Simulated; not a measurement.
Coupled-cluster diagnostics for W(NMe)2(OH)2 (C₂H₈N₂O₂W).

Geometry of the singlet (PBE-D4/def2-SVP):

```xyz
15

W     0.131    0.928    0.608
N    -1.428    0.158    0.269
C    -2.397   -0.775   -0.194
H    -2.922   -1.265    0.658
H    -3.175   -0.269   -0.809
H    -1.950   -1.580   -0.821
N     1.454    0.024   -0.149
C     2.155   -0.938   -0.928
H     2.682   -0.455   -1.782
H     2.929   -1.457   -0.318
H     1.481   -1.721   -1.347
O     0.375    0.877    2.524
H     1.252    0.669    2.894
O     0.130    2.689   -0.188
H    -0.717    3.116   -0.414
```

In the def2 sets W takes a core potential; there is no spin–orbit coupling. Correlated methods freeze 6 core orbitals; core or outer-core shells of W are correlated, in sets that lack core-valence functions.

(1) Estimate the CCSD(T) correlation energy, the shares of MP2 and (T), T1 and the reference's ⟨S²⟩ for: charge 0, singlet, own geometry in def2-SVP; and the rough time on 4 threads of Arm Neoverse V2 on a shared host.

## Answers

(1) 
```csv
state,basis,correlation (eV),MP2 share (%),(T) share (%),T1,⟨S²⟩ (pure),wall time,remarks
"charge 0, singlet, own geometry",def2-SVP,-39.329,97.0,4.2,0.019,0.00 (0.00),65 s,test for broken spin undecided
```
Customary marks for T1 are 0.02 (closed shells), 0.045 (open shells) and about 0.05 (3d metals). T1 stays under 0.02 throughout.
